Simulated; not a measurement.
Consider the formal exchange of groups at the Si–N bond: `F[Si](F)(Cl)N[SiH2]Cl` + `CO[SiH3]` → `CO[SiH2][SiH2]Cl` + `N[Si](F)(F)Cl`.

Gas-phase electronic energies from the program, PBE0-D4/def2-TZVP geometries. CCSD(T)/CBS adds triple-zeta CCSD(T) − MP2 to the extrapolated MP2 energy (def2 sets, frozen cores). This one scheme is used for every species. DFT in def2-TZVPP. B3LYP here is the variant with VWN-RPA as its local correlation; programs differ in this. Each species was taken in one conformer, which may not be the lowest.

```tsv
level	ΔE (kJ/mol)
r2SCAN	66.6
B3LYP	66.6
CCSD(T)/def2-TZVPP	75.1
CCSD/CBS(def2)	73.6
```

(1) What does CCSD(T)/CBS give? (Estimate.)

Largest T1 diagnostic among the species: 0.011.

Answers

(1) The calculation gave: +73.0 kJ/mol. The listed levels differ from it by -6.4, -6.4, 2.1, 0.6 kJ/mol.

At CCSD(T), def2-SVP lies +6.5 kJ/mol from the extrapolated value and def2-TZVPP +2.1 kJ/mol. From PBE to PBE0 (25 % exact exchange), in def2-TZVPP and without D4, ΔE moves by +5.9 kJ/mol.

CCSD(T)/CBS has its own doubt, a few kJ/mol and more with outer-core shells, so smaller differences from it don't rank the levels.

Wall-clock times of runs on species here: PBE0-D4/def2-TZVP vibrational analysis (3 runs), 80 s to 3.3 min each. They ran on 2 to 4 threads of Arm Neoverse V1 (where recorded), plus one NVIDIA H100 GPU for one of the runs. Some shared hosts and GPUs; development build.
